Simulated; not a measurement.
Values are calculated unless marked as measured or tabulated.
Question: Species: the hassium ion Hs4+. Configuration: [Rn] 5f14 6d4 (the NIST ground configuration). Code: a radial shooting solver on a logarithmic mesh with Libxc functionals. Model: Dirac Kohn-Sham, LDA (Slater exchange, Perdew-Zunger correlation), spin-unpolarised, spherical densities, finite nucleus; open shells are shared between the two j in proportion to 2j + 1; Fermi nuclear charge, rms radius 5.97 fm (estimated from 0.836 A^(1/3) + 0.57 fm). Some entries of the table are withheld. Estimate them.

orbital  occ.  eigenvalue (eV)  <r> (bohr)  <1/r> (bohr^-1)
1s1/2       2        -173394.0     0.01053            169.7
2s1/2       2        -34642.73     0.04322            44.86
2p1/2       2              (1)         (2)            45.26
2p3/2       4              (3)         (4)            27.52
3s1/2       2        -9210.124      0.1139            15.88
3p1/2       2        -8754.453      0.1057            15.88
3p3/2       4        -6639.671      0.1283            11.15
3d3/2       4        -5920.676      0.1095            11.06
3d5/2       6        -5542.486      0.1158            10.30
4s1/2       2        -2599.174      0.2448            6.781
4p1/2       2        -2379.069      0.2405            6.698
4p3/2       4        -1785.429      0.2824            5.082
4d3/2       4        -1440.072      0.2743            4.916
4d5/2       6        -1340.503      0.2857            4.645
4f5/2       6              (5)      0.2655            4.427
4f7/2       8              (6)      0.2709            4.326
5s1/2       2        -676.5903      0.4879            3.124
5p1/2       2        -580.3161      0.4976            3.020
5p3/2       4        -414.8417      0.5824            2.390
5d3/2       4        -274.1523         (7)            2.180
5d5/2       6        -250.2798         (8)            2.068
6s1/2       2        -146.9526       1.025            1.351
6p1/2       2        -114.3739       1.105            1.237
5f5/2       6         -87.9608      0.7908            1.653
5f7/2       8         -83.4379      0.8109            1.608
6p3/2       4         -83.0669       1.337           0.9750
6d3/2     1.6         -46.1576       1.712           0.7451
6d5/2     2.4         -43.4848       1.798           0.7046
7s1/2       0         -42.8928       2.297           0.5612
7p1/2       0         -34.5004       2.578           0.4973
7p3/2       0         -28.8503       2.997           0.4237

Answer: 
(1) 2p1/2 eigenvalue (eV): -33703.89
(2) 2p1/2 <r> (bohr): 0.03388
(3) 2p3/2 eigenvalue (eV): -24881.46
(4) 2p3/2 <r> (bohr): 0.04655
(5) 4f5/2 eigenvalue (eV): -885.7736
(6) 4f7/2 eigenvalue (eV): -856.9371
(7) 5d3/2 <r> (bohr): 0.6223
(8) 5d5/2 <r> (bohr): 0.6490

The calculation behind this needed 0.28 s of wall time on one thread (processor not recorded).
